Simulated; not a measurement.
The multiplicity was assumed; other spin states weren't computed. def2 core potentials replace the inner electrons of Ir. The geometry has D9h symmetry (within 0.05 Å) and had no frequency check at the DFT level, so a distortion to lower symmetry isn't ruled out.

B3LYP has the VWN-RPA correlation part, as in Gaussian. 

Z-matrix (Å, degrees):
```
Ir
B 1 2.2828
B 2 1.5616 1 70.00
B 3 1.5616 2 140.00 1 0.06
B 4 1.5616 3 140.00 2 0.03
B 5 1.5616 4 140.00 3 -0.13
B 6 1.5616 5 140.00 4 -0.07
B 7 1.5616 6 140.00 5 0.10
B 8 1.5616 7 140.00 6 0.11
B 9 1.5616 8 140.00 7 -0.06
```
Charge 0, multiplicity 1.

Problem. Predict the dipole moment, LUMO and HOMO–LUMO gap from B3LYP-D3(BJ)/def2-SVPD // PBE-D3(BJ)/def2-SVP run with an electronic-structure code.

Solution. 
```json
{
  "dipole_moment": "0.00 D",
  "LUMO": "-3.99 eV",
  "HOMO–LUMO gap": "2.95 eV"
}
```
